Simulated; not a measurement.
Species: Am XII. Configuration: [Xe] 4f14 5d9 6s2 6p5 (not the ground configuration). Method: scalar-relativistic Kohn-Sham, LDA (Slater exchange, Perdew-Wang correlation), spin-polarised, spherical densities, finite nucleus; open shells are filled with parallel spins first (spin-orbit coupling, left out, can overturn this in heavy ions); Fermi nuclear charge, rms radius 5.9048 fm; computed with a radial shooting solver on a logarithmic mesh with Libxc functionals.

Normalised radial functions P(r) = r R(r), r in bohr:

```
   r/bohr * 5d up, o 6p down (the largest magnitude, 1.28, reaches the edge; | marks zero, & curves that meet)
0.0007065                             &
  0.00108                             &
 0.001663                             &
 0.002541                             &
 0.003914                             *o
 0.005981                             *o
 0.009213                             * o
  0.01408                             |* o
  0.02151                             | * o
  0.03314                             |   *o
  0.05063                             |o      *
  0.07799                         o   |          *
   0.1192                       o     |      *
   0.1836                     *       |   o
   0.2805             *               |       o
   0.4321                      o      |    *
   0.6603                   o         |                          *
    1.017                             |              o    *
    1.554                             |    *              o
    2.394                             *    o
    3.658                             &
```

5d up: eigenvalue -300.46 eV, 2 radial nodes at r = 0.149, 0.403 bohr, <r> = 0.787 bohr, 90 % of the charge inside 1.13 bohr. 6p down: eigenvalue -174.28 eV, 4 radial nodes at r = 0.0570, 0.161, 0.368, 0.803 bohr, <r> = 1.38 bohr, 90 % of the charge inside 1.92 bohr.

Timing: the calculation behind this needed 0.23 s on one thread (processor not recorded).
